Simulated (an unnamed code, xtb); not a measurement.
**Relative energy of two isomers of CH6BClGe**

Structure I: `C[BH][GeH2][Cl]`, a singlet. Structure II: `ClB[CH2][GeH3]`, a singlet. Both are isolated molecules in the gas phase, relaxed with B3LYP/6-31G*, each in the lowest conformer that the search found.

Energies in hartree; the thermal terms are from B3LYP/6-31G* harmonic frequencies (ideal gas, rigid rotor, one conformer each, 298.15 K, 1 atm) and include the zero-point energy:

```
                               I            II
E, CCSD(T)/def2-SVP  −2601.137131  −2601.156491
    E, MP2/def2-SVP  −2601.072175  −2601.093381
  E, MP2/def2-TZVPP  −2601.700776  −2601.717414
  zero-point energy      0.065552      0.064445
       H(298 K) − E      0.073670      0.071935
       G(298 K) − E      0.032986      0.032433
```

Task: Correct the CCSD(T) difference for the basis set by the MP2 change, then work out ΔE, ΔE₀, ΔH and ΔG for I → II in kcal/mol (1 Eh = 627.51 kcal/mol) and the equilibrium ratio [II]/[I].

Result: 1. Differences II − I: CCSD(T) −0.019360, MP2 in the small set −0.021206, MP2 in the large set −0.016638 Eh.
2. ΔE = −0.019360 + (−0.016638 − (−0.021206)) = −0.014792 Eh = −9.28 kcal/mol.
3. ΔE₀ = ΔE + ΔZPE = −0.014792 + (−0.001107) Eh = −9.98 kcal/mol.
4. ΔH = ΔE + (−0.001735) Eh = −10.37 kcal/mol.
5. ΔG = ΔE + (−0.000553) Eh = −9.63 kcal/mol, so ΔS = (ΔH − ΔG)/T = −10.4 J/(mol K).
6. kT = 0.9442 mEh, so K = [II]/[I] = exp(−ΔG/kT) = exp(+16.25) ≈ 1.1 × 10^7.

Structure II is favoured at this temperature. An error of 1 kcal/mol in ΔG would change K by a factor of 5.4. Mirror images and further conformers aren't counted.

As drawn, II has 1 B–Cl, 1 C–Ge, 1 Ge–H in place of 1 B–Ge, 1 Cl–Ge, 1 C–H.

Other levels gave ΔE = −6.0 (B3LYP/6-31G*); −6.8 (HF/def2-SVP); −13.3 (MP2/def2-SVP); −12.1 (CCSD(T)/def2-SVP) kcal/mol. The correlated steps freeze 16 core orbitals; the filled d shell of Ge is correlated, in a basis made for valence electrons. Programs: unnamed code.

The unnamed code was a development build.
